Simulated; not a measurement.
Values are calculated unless marked as measured or tabulated.
Pd IV, configuration [Kr] 4d7.

Level of theory: scalar-relativistic Kohn-Sham, r2SCAN, spin-polarised, spherical densities, finite nucleus; open shells are filled with parallel spins first (spin-orbit coupling, left out, can overturn this in heavy ions); meta-GGA in the generalised Kohn-Sham scheme; Fermi nuclear charge, rms radius 4.5318 fm (a radial shooting solver on a logarithmic mesh with Libxc functionals).

Energy parts (hartree):
| part | energy |
|---|---|
| total | -5044.21342 |
| kinetic | 5232.35343 |
| electron-nucleus | -12124.52720 |
| Hartree | 1991.11521 |
| exchange-correlation | -143.15486 |

Orbitals (lengths in bohr, moments of r in powers of bohr):
| orbital | occ. | eigenvalue (hartree) | <r^4> |
|---|---|---|---|
| 1s down | 1 | -891.3857 | 4.893e-06 |
| 1s up | 1 | -891.3852 | 4.893e-06 |
| 2s up | 1 | -131.9766 | 0.0008753 |
| 2s down | 1 | -131.9455 | 0.0008750 |
| 2p up | 3 | -118.3767 | 0.0006286 |
| 2p down | 3 | -118.3539 | 0.0006283 |
| 3s up | 1 | -25.25973 | 0.04123 |
| 3s down | 1 | -25.25222 | 0.04120 |
| 3p up | 3 | -20.75475 | 0.04451 |
| 3p down | 3 | -20.74385 | 0.04443 |
| 3d up | 5 | -13.62236 | 0.04393 |
| 3d down | 5 | -13.59894 | 0.04378 |
| 4s up | 1 | -4.77642 | 1.502 |
| 4s down | 1 | -4.66243 | 1.491 |
| 4p up | 3 | -3.47465 | 2.237 |
| 4p down | 3 | -3.35517 | 2.237 |
| 4d up | 5 | -1.58695 | 6.760 |
| 4d down | 2 | -1.46843 | 7.363 |

The highest occupied level is 4d down at -39.958 eV. For comparison, the ionisation energy in NIST's Atomic Spectra Database is 46 eV (theoretical). In exact Kohn-Sham theory the highest level is minus the ionisation energy, but local and semilocal functionals leave it too shallow, through self-interaction and a potential that decays too fast; potentials with the right tail come closer. The density falls to 0.001 e/bohr^3 at r = 3.10 bohr. The spin density at the nucleus is -3.046 e/bohr^3 (1s 0.001, 2s -1.798, 3s 1.491, 4s -2.739). Spin moment in Bohr magnetons: 3.

The run behind this took 0.22 s (wall time) on one thread (processor not recorded).
